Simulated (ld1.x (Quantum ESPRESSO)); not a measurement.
## Fe: ultrasoft pseudisation with PBE, scalar-relativistic reference atom.

ld1.x (Quantum ESPRESSO) 7.5 input, shortened:

```
&input
   title='Fe', zed=26., rel=1, dft='PBE', iswitch=3,
   config='[Ar] 3d6 4s1 4p0'
 /
 &inputp
   pseudotype=3, tm=.true., lloc=-2, rcloc=1.45,
   nlcc=.true.,
   which_augfun='PSQ', rmatch_augfun_nc=.true.
 /
6
4S  1  0   1.00   0.00  1.30  1.75  0.0
4S  1  0   0.00   2.45  1.30  1.75  0.0
3P  2  1   6.00   0.00  1.50  1.75  0.0
4P  3  1   0.00   0.00  1.50  1.75  0.0
3D  3  2   6.00   0.00  1.40  1.85  0.0
3D  3  2   0.00   0.75  1.40  1.85  0.0
 &test
   configts(1)='3p6 3d6 4s1 4p0'
 /
```

All-electron outer shells of the reference configuration (PBE, scalar-relativistic, ld1.x):

```json
{"shell": "3s", "level (eV)": "-102.54", "outermost node (bohr)": "0.33", "outermost maximum (bohr)": "0.70"}
{"shell": "3p", "level (eV)": "-68.58", "outermost node (bohr)": "0.30", "outermost maximum (bohr)": "0.72"}
{"shell": "3d", "level (eV)": "-15.96", "outermost node (bohr)": "–", "outermost maximum (bohr)": "0.71"}
{"shell": "4s", "level (eV)": "-12.33", "outermost node (bohr)": "1.00", "outermost maximum (bohr)": "2.29"}
{"shell": "4p", "level (eV)": "-7.34", "outermost node (bohr)": "1.09", "outermost maximum (bohr)": "2.83"}
```

(1) Does the generator finish with these settings?

Results:

(1) No. ld1.x (Quantum ESPRESSO) 7.5 stopped with "run_pseudo: Errors in PS-KS equation": the pseudo-atom solver did not find the valence states with the expected number of nodes, which is the usual sign of a ghost state. Before that it printed "Warning: n=1, l=0 expected 0 nodes, found 1".

The run behind this lasted 0.41 s of wall time on one thread (processor not recorded).
